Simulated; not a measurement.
System: C4H5 (charge 0, doublet). It need not be the lowest isomer of its formula. 
Coordinates optimised at B3LYP-D3(BJ)/def2-TZVP:
SMILES: CC1=C[CH]1
```xyz
9

C      1.5704    -0.0434    -0.0304
C      0.1025     0.0124     0.0296
C     -0.9996     0.6074     0.4180
C     -1.1416    -0.6389    -0.3274
H      1.9202    -0.9881     0.3956
H      1.9055    -0.0252    -1.0707
H      2.0337     0.7835     0.5078
H     -1.4719     1.4219     0.9387
H     -1.5777    -0.8170    -1.3107
```
Charge 0, spin multiplicity 2.

Basis-set convergence of Hartree-Fock and MP2 correlation energies (hartree) with the program. Valence correlation only, unless marked. UHF or UKS for open shells. Spin-orbit coupling is left out. Non-relativistic.

```json
[
 {"basis": "cc-pVDZ", "functions": "81", "E(HF)": "-154.25175", "E(corr, MP2)": "-0.50934"},
 {"basis": "cc-pVTZ", "functions": "190", "E(HF)": "?", "E(corr, MP2)": "?"}
]
```

Fill in the missing entries.


- cc-pVTZ, E(HF): -154.29340
- cc-pVTZ, E(corr, MP2): -0.62184
